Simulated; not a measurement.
Results of a calculation; reference values are marked as such.
Np+, configuration [Rn] 5f4 6d1 7s1.

Code: a radial shooting solver on a logarithmic mesh with Libxc functionals. Model: scalar-relativistic Kohn-Sham, LDA (Slater exchange, Perdew-Zunger correlation), spin-polarised, spherical densities, point nucleus; open shells are filled with parallel spins first (spin-orbit coupling, left out, can overturn this in heavy ions).

Energy parts (eV):
| part | energy |
|---|---|
| total | -782406.53 |
| kinetic | 925538.08 |
| electron-nucleus | -1985364.57 |
| Hartree | 290127.65 |
| exchange-correlation | -12707.69 |

Orbitals (lengths in bohr, moments of r in powers of bohr; r(max) is where P^2 peaks; r(90%) holds 90 % of the orbital's charge):
orbital  occ.  eigenvalue (eV)  r(90%)      <r>    r(max)
1s up       1        -119148.0  0.0249  0.01342  0.007959
1s down     1        -119148.0  0.0249  0.01342  0.007959
2s up       1        -22376.82  0.0881  0.05637   0.04748
2s down     1        -22376.79  0.0881  0.05637   0.04748
2p up       3        -18513.59  0.0863  0.05270   0.04072
2p down     3        -18513.56  0.0863  0.05270   0.04072
3s up       1        -5675.073   0.214   0.1455    0.1345
3s down     1        -5674.700   0.214   0.1455    0.1345
3p up       3        -4606.375   0.224   0.1500    0.1376
3p down     3        -4605.990   0.224   0.1500    0.1376
3d up       5        -3697.035   0.211   0.1365    0.1125
3d down     5        -3696.721   0.211   0.1365    0.1125
4s up       1        -1460.183   0.450   0.3147    0.2993
4s down     1        -1459.892   0.450   0.3147    0.2993
4p up       3        -1111.396   0.490   0.3397    0.3206
4p down     3        -1111.126   0.490   0.3397    0.3207
4d up       5        -766.7874   0.521   0.3522    0.3236
4d down     5        -766.4920   0.521   0.3522    0.3236
4f up       7        -403.2300   0.538   0.3475    0.2801
4f down     7        -402.8229   0.538   0.3474    0.2801
5s up       1        -332.6404   0.921   0.6526    0.6200
5s down     1        -331.3534   0.919   0.6516    0.6195
5p up       3        -224.0134    1.05   0.7359    0.6902
5p down     3        -222.3792    1.04   0.7346    0.6893
5d up       5        -111.5510    1.26   0.8626    0.7797
5d down     5        -109.5619    1.25   0.8607    0.7781
5f up       4         -11.3868    2.26    1.391     1.021
5f down     0          -9.2191    2.30    1.409     1.019
6s up       1         -57.2058    2.03    1.432     1.314
6s down     1         -55.0142    2.04    1.437     1.315
6p up       3         -31.0346    2.56    1.774     1.573
6p down     3         -29.1017    2.58    1.783     1.579
6d up       1          -8.6470    4.38    2.873     2.304
6d down     0          -7.0982    4.58    2.964     2.323
7s up       1         -10.1779    5.18    3.620     3.230
7s down     0          -8.7696    5.41    3.738     3.275

The highest occupied level is 6d up at -8.647 eV. The configuration is held as typed, so some empty levels lie below it. Spin moment in Bohr magnetons: 6. Summed over all electrons, <r^2> = 77.63 bohr^2, which gives a Langevin (diamagnetic) susceptibility term of -61.5 x 10^-6 cm^3/mol. For comparison, the ionisation energy in NIST's Atomic Spectra Database is 11.5 eV (semi-empirical). In exact Kohn-Sham theory the highest level is minus the ionisation energy, but local and semilocal functionals leave it too shallow, through self-interaction and a potential that decays too fast; potentials with the right tail come closer.

Timing: the calculation behind this took 0.5 s of wall time on one thread (processor not recorded).
